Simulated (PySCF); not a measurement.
Isomers of C5H13FSi, mass 120.077 u with the commonest isotopes. Method used: PBE0/pcSseg-1 in PySCF (dipole) on a GFN2-xTB geometry, gas phase. One conformer each, none proved a minimum here; rigid rotors.

Question: Order these by radius of gyration √(Σ m r²/M), largest first.
A. `[CH3:1][CH2:2][SiH:3]([CH2:4][CH3:5])[CH2:6][F:7]` with C1–C2–Si3–C4 -61°, C2–Si3–C4–C5 179°, C2–Si3–C6–F7 -174°
B. `[CH3:1][SiH2:2][C@@H:3]([CH3:4])[CH2:5][CH2:6][F:7]` with C1–Si2–C3–C4 -73°, Si2–C3–C5–C6 61°, C3–C5–C6–F7 -75°
C. `[CH3:1][SiH2:2][CH2:3][C:4]([CH3:5])([CH3:6])[F:7]` with C1–Si2–C3–C4 162°, Si2–C3–C4–C5 61°
D. `[CH3:1][CH2:2][CH2:3][C@@H:4]([SiH3:5])[CH2:6][F:7]` with C1–C2–C3–C4 -174°, C2–C3–C4–Si5 164°, C3–C4–C6–F7 -69°

Answer: D (2.206 Å), A (2.157 Å), C (2.116 Å), B (1.974 Å).

Question: Order these by rotational constant A, largest first.
A. `[CH3:1][CH2:2][SiH:3]([CH2:4][CH3:5])[CH2:6][F:7]` with C1–C2–Si3–C4 -61°, C2–Si3–C4–C5 179°, C2–Si3–C6–F7 -174°
B. `[CH3:1][CH2:2][CH2:3][C@@H:4]([SiH3:5])[CH2:6][F:7]` with C1–C2–C3–C4 -174°, C2–C3–C4–Si5 164°, C3–C4–C6–F7 -69°
C. `[CH3:1][CH:2]([CH3:3])[CH2:4][CH2:5][SiH2:6][F:7]` with C1–C2–C4–C5 -63°, C2–C4–C5–Si6 -58°, C4–C5–Si6–F7 85°
D. `[CH3:1][SiH2:2][C@@H:3]([CH3:4])[CH2:5][CH2:6][F:7]` with C1–Si2–C3–C4 -73°, Si2–C3–C5–C6 61°, C3–C5–C6–F7 -75°
E. `[CH3:1][SiH2:2][CH2:3][C:4]([CH3:5])([CH3:6])[F:7]` with C1–Si2–C3–C4 162°, Si2–C3–C4–C5 61°

Answer: E (3916 MHz), C (3289 MHz), B (2853 MHz), A (2551 MHz), D (2250 MHz).

Question: Order these by out-of-plane moment Σ m c² = (Ia + Ib − Ic)/2, smallest first.
A. `[CH3:1][CH:2]([CH3:3])[CH2:4][CH2:5][SiH2:6][F:7]` with C1–C2–C4–C5 -63°, C2–C4–C5–Si6 -58°, C4–C5–Si6–F7 85°
B. `[CH3:1][CH2:2][SiH:3]([CH2:4][CH3:5])[CH2:6][F:7]` with C1–C2–Si3–C4 -61°, C2–Si3–C4–C5 179°, C2–Si3–C6–F7 -174°
C. `[CH3:1][CH2:2][CH2:3][C@@H:4]([SiH3:5])[CH2:6][F:7]` with C1–C2–C3–C4 -174°, C2–C3–C4–Si5 164°, C3–C4–C6–F7 -69°
D. `[CH3:1][SiH2:2][CH2:3][C:4]([CH3:5])([CH3:6])[F:7]` with C1–Si2–C3–C4 162°, Si2–C3–C4–C5 61°
E. `[CH3:1][SiH2:2][C@@H:3]([CH3:4])[CH2:5][CH2:6][F:7]` with C1–Si2–C3–C4 -73°, Si2–C3–C5–C6 61°, C3–C5–C6–F7 -75°

Answer: B (20.32 u·Å²), C (34.95 u·Å²), E (47.11 u·Å²), A (52.89 u·Å²), D (55.62 u·Å²).

```json
{"SMILES": "CCC[C@@H]([SiH3])CF", "point group": "C1", "Ia (u·Å²)": "177.15", "Ib (u·Å²)": "442.34", "Ic (u·Å²)": "549.60", "κ": "-0.77", "μa (D)": "1.08", "μb (D)": "0.39", "μc (D)": "1.49"}
{"SMILES": "C[SiH2][C@@H](C)CCF", "point group": "C1", "Ia (u·Å²)": "224.65", "Ib (u·Å²)": "290.53", "Ic (u·Å²)": "420.96", "κ": "0.03", "μa (D)": "0.33", "μb (D)": "1.86", "μc (D)": "0.43"}
{"SMILES": "C[SiH2]CC(C)(C)F", "point group": "C1", "Ia (u·Å²)": "129.07", "Ib (u·Å²)": "464.15", "Ic (u·Å²)": "481.99", "κ": "-0.97", "μa (D)": "0.01", "μb (D)": "0.78", "μc (D)": "1.79"}
{"SMILES": "CC(C)CC[SiH2]F", "point group": "C1", "Ia (u·Å²)": "153.68", "Ib (u·Å²)": "433.81", "Ic (u·Å²)": "481.72", "κ": "-0.90", "μa (D)": "0.58", "μb (D)": "1.75", "μc (D)": "0.18"}
{"SMILES": "CC[SiH](CC)CF", "point group": "C1", "Ia (u·Å²)": "198.12", "Ib (u·Å²)": "381.07", "Ic (u·Å²)": "538.55", "κ": "-0.52", "μa (D)": "1.94", "μb (D)": "0.06", "μc (D)": "0.94"}
```

Time and hardware: 5 timed runs behind this (PBE0/pcSseg-1 NMR shielding; inputs of 20 atoms) took 34 to 71 s of wall time each (median 54 s), on one thread of Arm Neoverse N1 or Arm Neoverse V1. The hosts were shared with other jobs.
